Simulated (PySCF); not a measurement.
Isomers of C3H9FSi2.

All values: PBE0/pcSseg-1 (PySCF) at GFN2-xTB geometries, gas phase, one conformer each.

(1) Rank by the lowest IAO charge on any atom, lowest value first.
A. `[F:1][CH:2]1[CH2:3][SiH2:4][SiH2:5][CH2:6]1` with F1–C2–C3–Si4 67°, C2–C3–Si4–Si5 26°, C3–Si4–Si5–C6 0°, Si4–Si5–C6–C2 -26°
B. `C[Si]1(F)C[SiH2]C1`
C. `[F:1][CH2:2]/[C:3]([SiH3:4])=[CH:5]\[SiH3:6]` with F1–C2–C3–Si4 1°
D. `[CH2:1]=[C:2]([F:3])[Si@H:4]([CH3:5])[SiH3:6]` with C1–C2–Si4–C5 -4°
E. `[F:1][Si@H:2]1[CH2:3][CH2:4][CH2:5][SiH2:6]1` with F1–Si2–C3–C4 144°, Si2–C3–C4–C5 -51°, C3–C4–C5–Si6 52°, C4–C5–Si6–Si2 -26°
F. `[F:1][CH2:2][C@@:3]1([SiH3:4])[CH2:5][SiH2:6]1` with F1–C2–C3–Si4 63°

(2) Rank by the lowest Hirshfeld charge on any atom, highest value first.
A. `[F:1][CH2:2]/[C:3]([SiH3:4])=[CH:5]\[SiH3:6]` with F1–C2–C3–Si4 1°
B. `[F:1][Si@H:2]1[CH2:3][CH2:4][CH2:5][SiH2:6]1` with F1–Si2–C3–C4 144°, Si2–C3–C4–C5 -51°, C3–C4–C5–Si6 52°, C4–C5–Si6–Si2 -26°
C. `[CH2:1]=[C:2]([F:3])[Si@H:4]([CH3:5])[SiH3:6]` with C1–C2–Si4–C5 -4°
D. `[F:1][CH:2]1[CH2:3][SiH2:4][SiH2:5][CH2:6]1` with F1–C2–C3–Si4 67°, C2–C3–Si4–Si5 26°, C3–Si4–Si5–C6 0°, Si4–Si5–C6–C2 -26°
E. `[F:1][C@@H:2]1[CH2:3][SiH2:4][CH2:5][SiH2:6]1` with F1–C2–C3–Si4 -75°, C2–C3–Si4–C5 -38°, C3–Si4–C5–Si6 19°, Si4–C5–Si6–C2 0°
F. `[Si]1(C)(C[SiH2]C1)F`

(3) Rank by dipole moment, highest first.
A. `[CH2:1]=[C:2]([F:3])[Si@H:4]([CH3:5])[SiH3:6]` with C1–C2–Si4–C5 -4°
B. `C[Si]1(F)C[SiH2]C1`
C. `[F:1]/[CH:2]=[C:3](\[SiH3:4])[CH2:5][SiH3:6]` with C2–C3–C5–Si6 99°
D. `[F:1][CH2:2]/[C:3]([SiH3:4])=[CH:5]\[SiH3:6]` with F1–C2–C3–Si4 1°

## Answers

(1) B (-0.869 e), D (-0.704 e), E (-0.559 e), A (-0.543 e), F (-0.515 e), C (-0.428 e).

(2) A (-0.142 e), D (-0.169 e), C (-0.208 e), B (-0.218 e), E (-0.250 e), F (-0.265 e).

(3) A (2.03 D), B (1.82 D), C (1.62 D), D (1.38 D).

All values together:

| SMILES | μ (D) | HOMO (eV) | LUMO (eV) | lowest IAO charge (e) | highest IAO charge (e) | lowest Hirshfeld charge (e) | highest Hirshfeld charge (e) |
| --- | --- | --- | --- | --- | --- | --- | --- |
| F/C=C(\[SiH3])C[SiH3] | 1.62 | -7.09 | -0.29 | -0.519 (C) | +0.611 (Si) | -0.153 (C) | +0.318 (Si) |
| C[Si]1(F)C[SiH2]C1 | 1.82 | -7.96 | 0.45 | -0.869 (C) | +1.341 (Si) | -0.265 (C) | +0.472 (Si) |
| FC[C@@]1([SiH3])C[SiH2]1 | 1.89 | -6.97 | 0.01 | -0.515 (C) | +0.630 (Si) | -0.166 (C) | +0.306 (Si) |
| F[Si@H]1CCC[SiH2]1 | 1.98 | -7.72 | -0.62 | -0.559 (C) | +0.932 (Si) | -0.218 (F) | +0.355 (Si) |
| FC1C[SiH2][SiH2]C1 | 1.82 | -7.93 | 0.14 | -0.543 (C) | +0.434 (Si) | -0.169 (C) | +0.239 (Si) |
| F[C@@H]1C[SiH2]C[SiH2]1 | 1.87 | -7.94 | 0.47 | -0.834 (C) | +0.755 (Si) | -0.250 (C) | +0.342 (Si) |
| FC/C([SiH3])=C\[SiH3] | 1.38 | -7.82 | -1.05 | -0.428 (C) | +0.604 (Si) | -0.142 (C) | +0.311 (Si) |
| C=C(F)[Si@H](C)[SiH3] | 2.03 | -7.57 | -0.39 | -0.704 (C) | +0.609 (Si) | -0.208 (C) | +0.280 (Si) |

Conformers: `[F:1]/[CH:2]=[C:3](\[SiH3:4])[CH2:5][SiH3:6]` with C2–C3–C5–Si6 99°; `[F:1][CH2:2][C@@:3]1([SiH3:4])[CH2:5][SiH2:6]1` with F1–C2–C3–Si4 63°; `[F:1][Si@H:2]1[CH2:3][CH2:4][CH2:5][SiH2:6]1` with F1–Si2–C3–C4 144°, Si2–C3–C4–C5 -51°, C3–C4–C5–Si6 52°, C4–C5–Si6–Si2 -26°; `[F:1][CH:2]1[CH2:3][SiH2:4][SiH2:5][CH2:6]1` with F1–C2–C3–Si4 67°, C2–C3–Si4–Si5 26°, C3–Si4–Si5–C6 0°, Si4–Si5–C6–C2 -26°; `[F:1][C@@H:2]1[CH2:3][SiH2:4][CH2:5][SiH2:6]1` with F1–C2–C3–Si4 -75°, C2–C3–Si4–C5 -38°, C3–Si4–C5–Si6 19°, Si4–C5–Si6–C2 0°; `[F:1][CH2:2]/[C:3]([SiH3:4])=[CH:5]\[SiH3:6]` with F1–C2–C3–Si4 1°; `[CH2:1]=[C:2]([F:3])[Si@H:4]([CH3:5])[SiH3:6]` with C1–C2–Si4–C5 -4°.

Timing: 8 timed runs behind this (PBE0/pcSseg-1 NMR shielding; inputs of 15 atoms) took 23 to 56 s of wall time each (median 35 s), on one thread of various Arm Neoverse and Intel Xeon processors (where recorded). Some hosts were shared, so the times are rough.
